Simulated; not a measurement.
Consider the hydrogenolysis of the Si–S bond: `CS[Si]O` + H₂ → `O[SiH]` + CH₃SH.

Calculated with an electronic-structure code (gas phase, PBE0-D4/def2-TZVP geometries, no zero-point term in ΔE). CCSD(T)/CBS is extrapolated from def2-TZVPP and def2-QZVPP, frozen cores. DFT in def2-TZVPP. B3LYP here is the variant with VWN-RPA as its local correlation; programs differ in this. Each species was taken in one conformer, which may not be the lowest.

Q: Is it downhill or uphill in electronic energy at CCSD(T)/CBS, and by how much? (Best estimate.)

A: the program gave: Uphill: ΔE = +25.3 kcal/mol.

Q: What do these levels give: PBE-D4, r2SCAN-D4, ωB97X-V, B3LYP, HF/def2-TZVPP, SCS-MP2/def2-TZVPP, CCSD/def2-TZVPP, SCS-MP2/def2-QZVPP, CCSD/def2-QZVPP, CCSD(T)/def2-QZVPP, HF/CBS(def2), MP2/CBS(def2)? (Estimate.)

A: Computed: PBE-D4 27.8, r2SCAN-D4 27.8, ωB97X-V 23.4, B3LYP 22.6, HF/def2-TZVPP 17.0, SCS-MP2/def2-TZVPP 23.5, CCSD/def2-TZVPP 21.2, SCS-MP2/def2-QZVPP 24.3, CCSD/def2-QZVPP 22.2, CCSD(T)/def2-QZVPP 24.3, HF/CBS(def2) 16.8, MP2/CBS(def2) 28.1 kcal/mol.

Largest T1 diagnostic among the species: 0.016.

From PBE to PBE0 (25 % exact exchange), in def2-TZVPP and without D4, ΔE moves by −1.4 kcal/mol. In def2-TZVPP, CCSD(T) changes the Hartree–Fock value by +6.2 kcal/mol (the triples alone add +2.0 kcal/mol) and MP2 changes it by +9.5 kcal/mol.

Wall-clock times of runs on species here (2 to 8 atoms): PBE0-D4/def2-TZVPP single point (4 runs), 0.05 to 2.6 s each on 2 to 4 threads; CCSD(T)/def2-QZVPP single point (4 runs), 0.15 to 31 s each on 2 to 4 threads, plus one NVIDIA H100 GPU for one of the runs. They ran on various AMD EPYC, Arm Neoverse and Intel Xeon processors (where recorded). Some hosts and some GPUs were shared with other jobs. The program was a development build.
